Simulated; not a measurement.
One change: `CO[SiH](N)F` becomes `B[SiH](F)OC`.

PBE0-D4/def2-TZVP geometries, multiplicity 1. Each molecule was computed in one conformer, which needn't be the lowest.

```json
{"property": "HOMO–LUMO gap (PBE0/def2-TZVPP) / eV", "`CO[SiH](N)F`": "8.91"}
{"property": "size of the dipole moment (PBE/def2-TZVPP) / D", "`CO[SiH](N)F`": "0.88"}
{"property": "size of the dipole moment (B3LYP/def2-TZVPP) / D", "`CO[SiH](N)F`": "0.82"}
{"property": "HOMO–LUMO gap (PBE/def2-TZVPP) / eV", "`CO[SiH](N)F`": "6.56"}
{"property": "LUMO energy (B3LYP/def2-TZVPP) / eV", "`CO[SiH](N)F`": "0.64"}
{"property": "zero-point energy (PBE0-D4/def2-TZVP) / kJ/mol", "`CO[SiH](N)F`": "211.8"}
```

Give the same properties after the change, and the shifts. (An estimate is asked.)

The calculation gave: 
| property | `B[SiH](F)OC` | shift |
| --- | --- | --- |
| HOMO–LUMO gap (PBE0/def2-TZVPP) / eV | 5.74 | -3.17 |
| size of the dipole moment (PBE/def2-TZVPP) / D | 1.43 | 0.55 |
| size of the dipole moment (B3LYP/def2-TZVPP) / D | 1.49 | 0.67 |
| HOMO–LUMO gap (PBE/def2-TZVPP) / eV | 3.36 | -3.20 |
| LUMO energy (B3LYP/def2-TZVPP) / eV | -2.79 | -3.43 |
| zero-point energy (PBE0-D4/def2-TZVP) / kJ/mol | 195.3 | -16.5 |

With PBE0 the HOMO falls by 0.41 eV and the LUMO falls by 3.58 eV, so the gap narrows by about 3.17 eV. PBE moves the HOMO by -0.59 eV and ωB97M-V by -0.18 eV. Dipoles are sizes alone; their direction can turn.

B3LYP here is the variant with VWN-RPA as its local correlation; programs differ in this.

Positive LUMOs are unbound, so they and the gaps depend on the basis.

Wall-clock times of runs on species here (11 atoms): PBE0-D4/def2-TZVPP single point (2 runs), 1.5 to 2 s each; B97M-V/def2-TZVPP single point (2 runs), 4.2 to 7.5 s each; wB97M-V/def2-TZVPP single point (2 runs), 6 to 8.5 s each; PBE0-D4/def2-TZVP relaxation (2 runs), 30 to 49 s each; PBE0-D4/def2-TZVP vibrational analysis (2 runs), 87 s to 2 min each. They ran on 4 threads (processor not recorded). The program was a development build.
